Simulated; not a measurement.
A nudged elastic band was laid between two geometries of CH$_{9}$GaOSi (13 atoms, charge 0, multiplicity 1).

Theory: RKS PBE0-D4/def2-SVP.

```json
{"movable images": "5", "climbing image": "yes", "spring": "5.0 eV/Å²", "optimiser": "quadratic models (default)", "start path": "through a guess of the saddle point", "force threshold": "0.03 eV/Å", "iteration limit": "60", "end points": "relaxed"}
```

Image 0:

```xyz
13
Properties=species:S:1:pos:R:3
Ga -1.002 -0.679 -0.163
Si 0.514 -2.302 0.794
H -1.332 -0.676 -1.706
H -2.040 0.016 0.815
H 0.903 0.999 0.621
O 0.433 0.912 -0.218
C 0.045 2.186 -0.711
H 1.432 -1.617 1.775
H -0.180 -3.382 1.569
H 1.409 -2.979 -0.200
H 0.928 2.825 -0.862
H -0.441 2.015 -1.680
H -0.670 2.682 -0.035
```

Image 6:

```xyz
13
Properties=species:S:1:pos:R:3
Ga -1.506 0.142 0.154
Si 0.976 -2.042 0.868
H -1.284 -0.814 -1.075
H -2.416 -0.044 1.402
H 0.278 -0.760 1.248
O -0.757 1.761 0.021
C 0.094 2.168 -1.002
H 1.923 -2.375 1.970
H -0.051 -3.112 0.718
H 1.708 -1.824 -0.412
H 1.118 2.340 -0.621
H 0.172 1.438 -1.833
H -0.255 3.123 -1.437
```

Question: What changes between the two ends?

Answer: Bonds broken: Ga1–Si2, H5–O6. Bonds formed: Si2–H5. CH9GaOSi becomes CH5GaO + H4Si.

Question: Give the energies along the band, and the barrier.

Answer: The forces met the threshold. The highest image is number 3 of 0 to 6, 127.7 kJ/mol above the first end and 101.2 kJ/mol above the last; the last end lies 26.5 kJ/mol above the first. Neighbouring images differ by up to 1.3 eV, so the band resolves the path poorly. A vibrational analysis at the climbing image gives one clearly imaginary mode, 1269i cm⁻¹: a first-order saddle point. The orbitals stay closed-shell, which can raise the energy where a bond breaks towards radicals; this wasn't checked here.

```
image  path coordinate (Å)  energy (kJ/mol)  Ga1–Si2 (Å)  H5–O6 (Å)  Si2–H5 (Å)
    0                 0.00              0.0         2.42       0.97        3.33
    1                 1.55              1.2         2.41       0.96        3.65
    2                 3.10              2.7         2.42       0.97        3.06
    3                 4.65            127.7         2.71       1.34        1.81
    4                 5.62             36.4         3.20       2.31        1.51
    5                 6.60             28.2         3.39       2.76        1.50
    6                 7.57             26.5         3.38       2.99        1.51
```

Question: What is the geometry of the highest image?

Answer: 
```xyz
13
Properties=species:S:1:pos:R:3
Ga -1.439 -0.276 0.092
Si 0.786 -1.725 0.620
H -1.680 -0.489 -1.436
H -2.340 -0.548 1.332
H 0.365 0.031 0.566
O -0.234 1.217 0.414
C 0.280 1.955 -0.663
H 1.287 -1.961 2.008
H -0.209 -2.816 0.321
H 1.906 -1.890 -0.359
H 0.987 2.714 -0.292
H 0.817 1.313 -1.390
H -0.525 2.475 -1.211
```

The band took 40 iterations and about 40 core-minutes.

The run took 11 min on 4 threads of Arm Neoverse N1 (shared host), peak memory 0.34 GiB.
